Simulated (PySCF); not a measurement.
Po⁺: ionisation energy

Po⁺ [Xe] 4f14 5d10 6s2 6p3 (4S) → Po²⁺ [Xe] 4f14 5d10 6s2 6p2 (3P), as a difference of total energies. Calculation: PySCF 2.14, in aug-cc-pwCVTZ-DK3 with one added diffuse shell each of s, d, f type (12s10p9d6f1g, 138 functions); the spin-free X2C one-electron Hamiltonian (Gaussian nucleus). Correlated levels: valence: [Xe] 4f14 5d10 frozen; valence and next inner shell: [Kr] 4d10 4f14 frozen. The calculations carry no spin-orbit coupling.

```csv
method,ionisation energy (eV)
UHF,17.476
LDA,18.056
PBE,17.838
PBE0,17.942
r2SCAN,18.073
MP2 (valence),17.842
SCS-MP2 (valence),17.731
MP2 (valence and next inner shell),18.093
SCS-MP2 (valence and next inner shell),17.901
```

How much does correlation contribute at MP2 (valence and next inner shell)?

18.093 − (17.476) = 0.617 eV, measured against UHF.

Spin-orbit coupling is strong in these open shells (close to jj coupling). The scalar numbers leave it out and a first-order estimate fails, so it can dominate the gap to the real levels.

For comparison: 19.3 ± 1.7 eV (semi-empirical (NIST evaluation); NIST Atomic Spectra Database, ionization energies).
